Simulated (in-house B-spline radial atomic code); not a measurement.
Levels of two electrons outside the [Kr] 4d10 core along the 48-electron series, above the ground level 4f2 J4; labels give the leading configuration and J, and a prime marks the next level of the same label. Computed with a B-spline radial code for spherical atoms: configuration interaction with many-body perturbation theory for the core, Breit and QED.

```
  ion   Z  first ionisation energy (eV)  excitation of 4f2 J3 (eV)  core correlation Breit and QED part of 4f2 J3 (eV)  excitation of 4f2 J4' (eV)  core correlation Breit and QED part of 4f2 J4' (eV)  excitation of 4f2 J0 (eV)  core correlation Breit and QED part of 4f2 J0 (eV)  excitation of 4f2 J5 (eV)  core correlation Breit and QED part of 4f2 J5 (eV)
Po36+  84                        1491.0                      10.05                                             -0.2088                      9.9179                                             -0.14656                     12.733                                            -0.51036                     7.9498                                            -0.15386
At37+  85                        1566.5                     10.759                                            -0.21708                      10.615                                             -0.15834                     13.113                                            -0.50581                     8.6053                                             -0.1667
Rn38+  86                        1643.6                     11.506                                            -0.22551                      11.349                                             -0.17053                     13.494                                             -0.5002                     9.2982                                            -0.18007
Fr39+  87                        1722.6                     12.291                                             -0.2341                      12.123                                             -0.18315                     13.875                                            -0.49358                      10.03                                            -0.19398
Ra40+  88                        1803.2                     13.117                                            -0.24286                      12.936                                              -0.1962                     14.256                                            -0.48593                     10.801                                            -0.20843
Ac41+  89                        1885.6                     13.984                                             -0.2518                       13.79                                             -0.20969                     14.638                                            -0.47725                     11.614                                            -0.22343
Th42+  90                        1969.7                     14.895                                            -0.26093                      14.688                                             -0.22364                      15.02                                            -0.46756                      12.47                                            -0.23901
Pa43+  91                        2055.5                      15.85                                            -0.27025                      15.629                                             -0.23803                     15.402                                            -0.45684                      13.37                                            -0.25516
 U44+  92                        2143.1                     16.851                                            -0.27979                      16.617                                             -0.25291                     15.784                                            -0.44511                     14.315                                            -0.27191
```

Cost: 9 timed runs behind this took 69 s to 3.4 min of wall time each (median 1.7 min), on one thread of Arm Neoverse N1 (where recorded). Some hosts were shared with other jobs.
